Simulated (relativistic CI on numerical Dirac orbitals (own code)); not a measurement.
**Energy levels of Bk54+**

These numbers are calculated, not measured: Dirac-Coulomb-Breit CI, separate exchange-only KLI orbitals for each configuration, model QED (radiative potential, 1s self-energy scaled to tabulated hydrogen-like ionisation energies), unscaled Slater integrals (own radial code, finite nucleus).

CI space (outside the closed core [Ar] 3d10): 4s2 4p6 4d7, 4s2 4p6 4d6 4f, 4s2 4p5 4d8, 4s2 4p5 4d7 4f, 4s 4p6 4d8, 4s 4p6 4d7 4f, 4s2 4p6 4d6 5s, 4s2 4p6 4d5 4f 5s, 4s2 4p6 4d6 5p, 4s2 4p5 4d7 5s, 4s2 4p6 4d6 5f, 4p6 4d8 4f, 4s2 4p6 4d5 5s 5p, 4s2 4p6 4d6 6s, 4s 4p6 4d7 5s, 4p6 4d9, 4p5 4d10, 4p5 4d9 4f, 4s2 4p6 4d5 5s2, 4s2 4p6 4d4 4f 5s2, 4s2 4p5 4d5 4f 5s2, 4s 4p6 4d5 4f 5s2, 4p6 4d8 5s, 4p5 4d9 5s, 4p5 4d8 4f 5s, 4p6 4d7 5s2, 4p6 4d6 4f 5s2, 4p5 4d8 5s2, 4p5 4d7 4f 5s2. Double excitations out of closed p, d and f shells are left out; levels of such configurations are missing from the list, as are those of other unlisted configurations, and high levels can miss mixing partners.

The lowest level is 4s2 4p6 4d7 4F_9/2, with 54 % of that term; Hund's rules for 4s2 4p6 4d7 give 4F with J = 9/2, in agreement.

| No. | Configuration | Term | J | E (eV) | % | Next component (%) | Landé g |
| --- | --- | --- | --- | --- | --- | --- | --- |
| 1 | 4s2 4p6 4d7 | 4F | 9/2 | 0.000 | 54 | 39 2G | 1.208 |
| 2 | 4s2 4p6 4d7 | 2P | 3/2 | 7.802 | 49 | 29 2D | 1.205 |
| 3 | 4s2 4p6 4d7 | 2D | 5/2 | 13.126 | 52 | 22 4P | 1.208 |
| 4 | 4s2 4p6 4d7 | 4F | 7/2 | 71.692 | 82 | 16 2G | 1.171 |
| 5 | 4s2 4p6 4d7 | 4F | 9/2 | 75.635 | 39 | 37 2H | 1.115 |
| 6 | 4s2 4p6 4d7 | 4P | 3/2 | 77.898 | 37 | 31 2D | 1.045 |
| 7 | 4s2 4p6 4d7 | 4P | 5/2 | 79.108 | 56 | 20 2D | 1.373 |
| 8 | 4s2 4p6 4d7 | 2P | 1/2 | 79.920 | 51 | 49 4P | 1.639 |
| 9 | 4s2 4p6 4d7 | 2H | 11/2 | 80.707 | 99 | 1 4s2 4p5 4d7 4f 2H | 1.082 |
| 10 | 4s2 4p6 4d7 | 2F | 7/2 | 85.327 | 60 | 37 2G | 1.043 |
| 11 | 4s2 4p6 4d7 | 2F | 5/2 | 87.347 | 56 | 34 2D | 1.017 |
| 12 | 4s2 4p6 4d7 | 2D | 3/2 | 99.518 | 88 | 7 2P | 0.811 |
| 13 | 4s2 4p6 4d7 | 4F | 5/2 | 147.864 | 68 | 28 2D | 1.082 |
| 14 | 4s2 4p6 4d7 | 4P | 3/2 | 150.311 | 37 | 36 4F | 1.138 |
| 15 | 4s2 4p6 4d7 | 2H | 9/2 | 153.293 | 55 | 38 2G | 1.004 |
| 16 | 4s2 4p6 4d7 | 4P | 1/2 | 153.930 | 51 | 49 2P | 1.681 |
| 17 | 4s2 4p6 4d7 | 2G | 7/2 | 154.825 | 47 | 38 2F | 1.029 |
| 18 | 4s2 4p6 4d7 | 2D | 5/2 | 170.141 | 65 | 22 2F | 1.164 |
| 19 | 4s2 4p6 4d7 | 2D | 3/2 | 228.524 | 50 | 28 4F | 0.823 |
| 20 | 4d6(3F) 4f | 4G° | 9/2 | 302.613 | 22 | 19 2H° | 1.084 |
| 21 | 4d6(3F) 4f | 4F° | 7/2 | 306.310 | 20 | 15 2G° | 1.152 |
| 22 | 4d6(3F) 4f | 4H° | 11/2 | 306.604 | 21 | 18 4G° | 1.122 |
| 23 | 4d6(3F) 4f | 4D° | 5/2 | 308.734 | 20 | 18 4F° | 1.216 |
| 24 | 4d6(3P) 4f | 4D° | 3/2 | 309.597 | 27 | 20 2D° | 1.073 |
| 25 | 4d6(3P) 4f | 4D° | 1/2 | 309.650 | 55 | 29 2P° | 0.365 |
| 26 | 4d6(1D) 4f | 2F° | 5/2 | 312.061 | 23 | 22 4F° | 1.028 |
| 27 | 4d6(3F) 4f | 2I° | 13/2 | 312.354 | 22 | 20 4H° | 1.091 |
| 28 | 4d6(3F) 4f | 4P° | 3/2 | 313.216 | 17 | 14 4D° | 1.352 |
| 29 | 4d6(3P) 4f | 2G° | 9/2 | 315.268 | 22 | 22 2H° | 1.054 |
| 30 | 4d6(3P) 4f | 4F° | 7/2 | 317.335 | 20 | 20 2G° | 1.058 |
| 31 | 4d6(1S) 4f | 2F° | 5/2 | 327.856 | 30 | 23 4G° | 0.934 |
| 32 | 4p5 4d8(3F) | 4F° | 9/2 | 328.681 | 21 | 20 4s2 4p6 4d6 4f 4F° | 1.189 |
| 33 | 4d6(3F) 4f | 2F° | 7/2 | 329.268 | 26 | 20 4D° | 1.188 |
| 34 | 4d6(3F) 4f | 4H° | 13/2 | 329.477 | 38 | 24 2I° | 1.167 |
| 35 | 4d6(1G) 4f | 2P° | 1/2 | 330.910 | 24 | 20 4s2 4p5 4d8 2P° | 1.215 |
| 36 | 4p5 4d8(3F) | 4G° | 11/2 | 331.745 | 48 | 21 4s2 4p6 4d6 4f 4G° | 1.217 |
| 37 | 4d6(3F) 4f | 4I° | 15/2 | 332.332 | 43 | 26 6H° | 1.181 |
| 38 | 4p5 4d8(1D) | 2D° | 5/2 | 334.700 | 36 | 12 2F° | 1.161 |
| 39 | 4d6(3P) 4f | 2D° | 3/2 | 334.913 | 28 | 20 2P° | 1.111 |
| 40 | 4d6(3P) 4f | 4F° | 9/2 | 338.826 | 32 | 26 2G° | 1.184 |
| 41 | 4p5 4d8(3F) | 4G° | 11/2 | 340.015 | 27 | 23 4s2 4p6 4d6 4f 4G° | 1.198 |
| 42 | 4p5 4d8(1D) | 2F° | 7/2 | 340.873 | 41 | 29 4D° | 1.207 |
| 43 | 4d6(3P) 4f | 4G° | 11/2 | 346.405 | 18 | 17 2H° | 1.137 |
| 44 | 4s2 4p6 4d6 4f | 2F° | 5/2 | 348.190 | 15 | 14 4s2 4p5 4d8 2D° | 1.194 |
| 45 | 4p5 4d8(3F) | 4F° | 9/2 | 349.218 | 26 | 17 2G° | 1.207 |
| 46 | 4d6(3F) 4f | 4D° | 3/2 | 350.047 | 23 | 21 2D° | 1.181 |
| 47 | 4p5 4d8(3P) | 4D° | 7/2 | 351.365 | 23 | 18 2F° | 1.255 |
| 48 | 4d6(1D) 4f | 2F° | 5/2 | 354.492 | 20 | 14 4G° | 1.035 |
| 49 | 4d6(1S) 4f | 2F° | 7/2 | 354.966 | 26 | 21 4D° | 1.174 |
| 50 | 4p5 4d8(1D) | 2P° | 1/2 | 356.073 | 22 | 18 4s2 4p6 4d6 4f 4P° | 1.256 |
| 51 | 4d6(3P) 4f | 4F° | 7/2 | 358.691 | 19 | 15 2F° | 1.108 |
| 52 | 4p5 4d8(1D) | 2P° | 3/2 | 360.678 | 27 | 18 2D° | 1.236 |
| 53 | 4p5 4d8(3F) | 2D° | 5/2 | 362.871 | 30 | 10 4s2 4p6 4d6 4f 2D° | 1.158 |
| 54 | 4p5 4d8(1S) | 2P° | 3/2 | 363.573 | 44 | 12 4P° | 1.357 |
| 55 | 4d6(5D) 4f | 6G° | 7/2 | 371.455 | 30 | 25 4G° | 1.025 |
| 56 | 4d6(3H) 4f | 4I° | 9/2 | 372.970 | 23 | 18 6G° | 1.037 |
| 57 | 4d6(5D) 4f | 6F° | 5/2 | 373.917 | 24 | 14 6G° | 1.100 |
| 58 | 4d6(5D) 4f | 6D° | 1/2 | 374.763 | 43 | 26 4P° | 2.221 |
| 59 | 4d6(5D) 4f | 6D° | 3/2 | 374.992 | 23 | 17 6F° | 1.272 |
| 60 | 4d6(3G) 4f | 4I° | 11/2 | 375.898 | 31 | 19 4H° | 1.050 |
| 61 | 4d6(3P) 4f | 4F° | 3/2 | 377.265 | 33 | 22 6G° | 0.611 |
| 62 | 4s2 4p6 4d6 4f | 4H° | 7/2 | 377.274 | 22 | 16 4F° | 1.104 |
| 63 | 4d6(5D) 4f | 4F° | 9/2 | 377.535 | 21 | 19 4H° | 1.111 |
| 64 | 4d6(3G) 4f | 4I° | 13/2 | 378.540 | 23 | 22 4K° | 1.052 |
| 65 | 4d6(1I) 4f | 2I° | 11/2 | 379.024 | 25 | 23 4G° | 1.066 |
| 66 | 4s2 4p6 4d6 4f | 4D° | 5/2 | 379.101 | 21 | 18 2D° | 1.325 |
| 67 | 4d6(3D) 4f | 4H° | 7/2 | 380.726 | 18 | 17 4D° | 1.087 |
| 68 | 4d6(3H) 4f | 4K° | 15/2 | 380.884 | 30 | 21 2K° | 1.031 |
| 69 | 4d6(3H) 4f | 2L° | 17/2 | 381.534 | 35 | 34 2M° | 1.025 |
| 70 | 4d6(5D) 4f | 4H° | 13/2 | 381.991 | 25 | 21 2I° | 1.074 |

Energies count from the lowest computed level; ° marks odd parity. Percentages are summed over parent terms; the parents shown are those of the largest component, closed shells are left out there.

The mean weight of the leading LS term, summed over parents, in these 70 levels is 35 %, and that of the leading jj configuration (from the same eigenvectors) 87 %, so jj coupling describes them better and the LS labels are nominal.

At this charge energies of transitions that change n are usually good to better than 1 %, and those within a shell (Δn = 0) to a few per cent.

LS names give the leading component of a level, which can be under half, so a name can repeat, a term be missing and a line seem to break the LS rules.

The run behind this took 15 s of wall time on one thread of Arm Neoverse V2. The host was shared with other jobs, which can slow a run.
